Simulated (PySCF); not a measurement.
MP2, SCS-MP2 and SOS-MP2 from spin components

System: C₂H₈Si₂, singlet, at a GFN2-xTB geometry. Level: MP2/6-31G** in PySCF. Sums are taken with unrounded values, so a last digit can differ.

Here is a job for PySCF.
```python
from pyscf import gto, scf, mp

mol = gto.Mole()
mol.atom = '''
    C     0.25209438    0.38514971    1.24640713
    Si    1.34551195   -0.26633688   -0.18984983
    C    -0.25362570   -0.39526463   -1.24292497
    Si   -1.34479007    0.27110514    0.18820832
    H     0.49999714    1.38792267    1.58498194
    H     0.25076462   -0.24475418    2.13240670
    H     2.32827527    0.69774529   -0.69174618
    H     2.00712496   -1.54626746    0.07700294
    H    -0.25648887    0.22053274   -2.13870826
    H    -0.50035246   -1.40385890   -1.56485572
    H    -1.98651303    1.55971117   -0.08540501
    H    -2.34372596   -0.67709734    0.68841186
'''
mol.basis = '6-31g**'
mol.verbose = 5
mol.build()

mf = scf.RHF(mol)
mf.kernel()

pt = mp.MP2(mf)
pt.kernel()
print('E(MP2) = %.10f' % pt.e_tot)
mf.analyze()
```

It gave an SCF energy of -658.228699 Eh, a same-spin correlation energy of -0.102314 Eh and an opposite-spin one of -0.387428 Eh.

Question: Work out the MP2, SCS-MP2 (6/5 and 1/3) and SOS-MP2 (1.3 and 0) correlation and total energies.

Answer: MP2: -0.387428 + (-0.102314) = -0.489742 Eh, total -658.718441 Eh, as the program printed. SCS-MP2: 1.2 × (-0.387428) + (-0.102314)/3 = -0.499019 Eh, total -658.727718 Eh. SOS-MP2: 1.3 × (-0.387428) = -0.503657 Eh, total -658.732356 Eh. Opposite spins carry 79 % of the MP2 correlation; same-spin pairs are already kept apart by exchange.
